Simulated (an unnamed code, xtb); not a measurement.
# Two isomers of C4H6F2SSe

Structure a is `CC(=S)[C@H]([SeH])C(F)F`, a singlet and structure b is `FC(F)[C@@H]1CSC[Se]1`, a singlet. Both are isolated molecules in the gas phase, relaxed with B3LYP/def2-SVP, each in the lowest conformer that the search found.

Estimate E(b) − E(a) at the level CCSD(T)/def2-SVP + ΔMP2/def2-TZVPP.

Calculated at CCSD(T)/def2-SVP + ΔMP2/def2-TZVPP: E(b) − E(a) = −58.6 kJ/mol, so structure b lies lower.

The same difference at several levels:

```
                             level        geometry  E(b) − E(a) (kJ/mol)  departure from the last row (kJ/mol)  job, with rough time for the two
                          GFN2-xTB        GFN2-xTB                   −50.2                                  +8.4                      optimisation
                         HF/STO-3G        GFN2-xTB                  −213.5                                −154.9              single point, 0.44 s
                r2SCAN-D4/def2-SVP        GFN2-xTB                   −48.4                                 +10.2               single point, 2.2 s
                    B3LYP/def2-SVP  B3LYP/def2-SVP                   −38.9                                 +19.8                optimisation, 37 s
                       HF/def2-SVP  B3LYP/def2-SVP                   −37.3                                 +21.3           part of the CCSD(T) run
                      MP2/def2-SVP  B3LYP/def2-SVP                   −37.1                                 +21.5           part of the CCSD(T) run
                  CCSD(T)/def2-SVP  B3LYP/def2-SVP                   −29.9                                 +28.7                      single point
CCSD(T)/def2-SVP + ΔMP2/def2-TZVPP  B3LYP/def2-SVP                   −58.6                                                      single point, 78 s
```

As drawn, b has 2 C–S, 1 C–Se, 1 C–H in place of 1 C–C, 1 C=S, 1 Se–H. Structure a has no ring, b a 5-membered ring.

None of the levels shown reverses the order. The largest departure from CCSD(T)/def2-SVP + ΔMP2/def2-TZVPP is that of HF/STO-3G, 154.9 kJ/mol. The last row adds to CCSD(T) the change of the MP2 difference between the two basis sets, here −28.7 kJ/mol, a large step that makes the value less sure.

With thermal terms from frequencies at re-optimised GFN2-xTB minima (ideal gas, soft modes damped towards free rotors, one conformer each, 298.15 K, 1 atm): on the last row, ΔE + ΔZPE = −45.8, ΔH = −49.8, ΔG = −40.5 kJ/mol.

The correlated steps freeze 20 core orbitals; the filled d shell of Se is correlated, in a basis made for valence electrons. Codes used: unnamed code, xtb 6.7.1; the last row on 4 threads of AMD EPYC 9R45 96-Core Processor (Zen 5) on a shared host.

Wall times with 14 atoms in the input: unnamed code (10 runs), 0.2 to 33 s each. They ran on 4 threads of AMD EPYC 9R45 (Zen 5). The times give a sense of scale. The machines were shared, so the times are rough. The unnamed code was a development build.
